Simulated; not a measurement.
One elementary step

Start structure (CH7FGaN, singlet), relaxed at PBE0-D4/def2-TZVP:

Ga1  (-0.219, 0.215, 0.324)
H2  (0.796, 0.718, 1.438)
C3  (0.010, 0.514, -1.591)
N4  (-1.661, -0.631, 1.018)
H5  (2.189, -0.068, 1.255)
F6  (2.875, -0.642, 0.984)
H7  (0.958, 0.083, -1.919)
H8  (0.042, 1.584, -1.807)
H9  (-0.799, 0.065, -2.168)
H10  (-1.785, -0.815, 1.999)
H11  (-2.405, -1.023, 0.466)
(Å)

The step: CH₆GaN ([CH3][GaH][NH2]) + HF → CH₅FGaN ([CH3][Ga]([NH2])[F]) + H₂; bonds formed: Ga1–F6, H2–H5; bonds broken: Ga1–H2, H5–F6. Computed with an electronic-structure code (basis: def2-TZVPP and def2-QZVPP); correlated methods freeze the cores. Filled d shells of the heavier atoms are correlated. The def2 sets are not built for correlating such inner shells, so the correlated values are less sure here. Extrapolation: Hartree–Fock as exp(−7.88 √X), correlation as X^−2.97. Energies below are by CCSD(T) at an estimated basis limit (MP2 extrapolated from triple and quadruple zeta, plus CCSD(T) − MP2 in triple zeta).

(1) What are the electronic barrier and the energy of the step, from the start structure to the end structure? (An estimate is asked for; the value comes from the calculation.)

T1 diagnostic: at most 0.013.

Answers

(1) Computed: Barrier 54.8 kJ/mol; step energy -68.2 kJ/mol (downhill); reverse barrier, their difference, 123.0 kJ/mol. Barrier and step energy count from the start structure, the reverse barrier from the end structure.

The saddle point: One imaginary mode of 907i cm⁻¹.
| pair | start (Å) | saddle (Å) | end (Å) |
| --- | --- | --- | --- |
| Ga1–F6 | 3.28 | 2.05 | 1.77 |
| H2–H5 | 1.61 | 1.02 | 0.75 |
| Ga1–H2 | 1.59 | 1.78 | 3.16 |
| H5–F6 | 0.93 | 1.18 | 2.63 |

Zero-point energy (harmonic, PBE0-D4): ZPE is 209.8 kJ/mol at the start and 202.4 kJ/mol at the saddle, so the barrier goes from 54.8 to 47.4 kJ/mol.

Labels in which every atom is bracketed show which atoms are joined, not bond orders.

For scale, one of the runs: CCSD(T)/def2-TZVPP, 239 basis functions, launched by `dft run in.yaml --threads 8 --pin off --events-out ev --progress --plain --max-ram 19148MiB`. Hardware: 8 CPU threads of an Intel Xeon 6975P-C, shared host. Wall time 21 s; peak host memory 5.3 GiB.
